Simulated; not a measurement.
The gradient vanishes at this geometry of C2H5NSi, reached from a start meant as C2H5NSi (point group Cs).

```xyz
9

C      0.5211    -0.6254    -0.0305
Si    -1.1383     0.3027    -0.0423
C      1.6420     0.2703     0.1333
N      2.5114     1.0126     0.2653
H     -1.3111     1.0160     1.2453
H     -2.2149    -0.7051    -0.2147
H     -1.1557     1.2633    -1.1707
H      0.6290    -1.1775    -0.9686
H      0.5163    -1.3568     0.7828
```
Charge 0, spin multiplicity 1.

Question: A frequency calculation with PBE0/def2-TZVP, restricted follows. What does it show?

Answer: Minimum. Harmonic wavenumbers (cm⁻¹): 133, 144, 385, 473, 508, 585, 750, 833, 920, 944, 945, 981, 1173, 1186, 1427, 2238, 2254, 2261, 2372, 3068, 3118. Another start of this set ends 50.1 kJ/mol lower at this level (the intended structure, SMILES C[SiH2]C#N; Cs).
